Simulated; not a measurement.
`C[Se][SiH3]` + `[OH][Al]1[O][SiH2]1` → `[SiH3][SeH]` + `C[SiH]1[O][Al]1[OH]`  (redistribution)

Isolated molecules relaxed with PBE0-D4/def2-TZVP; ΔE leaves out vibrations. CBS: MP2 limit from def2 TZ/QZ plus the TZ coupled-cluster correction, frozen cores. DFT in def2-TZVPP. B3LYP here is the variant with VWN-RPA as its local correlation; programs differ in this. For Se outer-core shells are correlated without core-valence functions, which leaves a few kJ/mol of doubt a bond. Scalar relativity is left out up to krypton. One conformer a species, not always the lowest.

`C[Se][SiH3]`:

```xyz
9

C    -0.154    1.064    1.190
Se   -0.856    0.961   -0.636
Si    0.124   -1.008   -1.181
H    -0.508    0.219    1.778
H    -0.538    1.989    1.615
H     0.933    1.093    1.175
H    -0.281   -1.307   -2.576
H    -0.326   -2.099   -0.275
H     1.605   -0.912   -1.090
```

`[OH][Al]1[O][SiH2]1`:

```xyz
7

O    -0.428    1.323   -2.084
Al   -0.082    0.396   -0.726
O    -0.821    0.415    0.840
Si    0.300   -0.798    1.166
H     0.019    1.267   -2.927
H     1.294   -0.477    2.228
H    -0.283   -2.127    1.503
```

`[SiH3][SeH]`:

Z-matrix (Å, degrees):
```
Si
Se 1 2.279
H 1 1.484 2 111.4
H 1 1.484 2 111.5 3 -122.1
H 1 1.483 2 104.9 3 119.0
H 2 1.469 1 93.0 3 60.4
```

`C[SiH]1[O][Al]1[OH]`:

Cartesian coordinates in Å:
```
C -0.623 -1.806 0.420
Si -0.630 0.055 0.471
O 0.818 0.791 0.903
Al 0.696 1.513 -0.671
O 1.770 2.582 -1.407
H 0.192 -2.197 -0.191
H -1.571 -2.177 0.019
H -0.515 -2.195 1.438
H -1.800 0.476 1.297
H 1.661 2.959 -2.278
```

Q: Is it downhill or uphill in electronic energy at CCSD(T)/CBS, and by how much? (Best estimate.)

A: Computed: Downhill: ΔE = -55.0 kJ/mol.

Q: What do these levels give: r2SCAN-D4, PBE0-D4, B3LYP-D4, PBE0, B3LYP, HF/def2-TZVPP, MP2/def2-TZVPP, SCS-MP2/def2-TZVPP, CCSD/def2-TZVPP, CCSD(T)/def2-TZVPP, MP2/def2-QZVPP, CCSD/CBS(def2)? (Best estimate.)

A: the program gave: r2SCAN-D4 -58.5, PBE0-D4 -56.4, B3LYP-D4 -53.5, PBE0 -57.0, B3LYP -54.9, HF/def2-TZVPP -52.8, MP2/def2-TZVPP -52.9, SCS-MP2/def2-TZVPP -50.3, CCSD/def2-TZVPP -54.0, CCSD(T)/def2-TZVPP -53.5, MP2/def2-QZVPP -53.8, CCSD/CBS(def2) -55.4 kJ/mol.

Largest T1 diagnostic among the species: 0.015.

Wall-clock times of runs on species here (6 to 10 atoms): PBE0-D4/def2-TZVPP single point (4 runs), 1.4 to 7 s each on 2 to 4 threads; B3LYP-D4/def2-TZVPP single point (4 runs), 1.8 to 10 s each on 2 to 4 threads; r2SCAN-D4/def2-TZVPP single point (4 runs), 2 to 11 s each on 2 to 4 threads; PBE0-D4/def2-TZVP relaxation (4 runs), 6.5 to 36 s each on 2 to 4 threads; PBE0-D4/def2-TZVP vibrational analysis (3 runs), 33 s to 4 min each on 2 threads; CCSD(T)/def2-TZVPP single point (4 runs), 10 s to 2.9 min each on 2 to 4 threads. They ran on Arm Neoverse V1 or Intel Xeon 6975P-C (where recorded). Some hosts were shared with other jobs. The program was a development build.
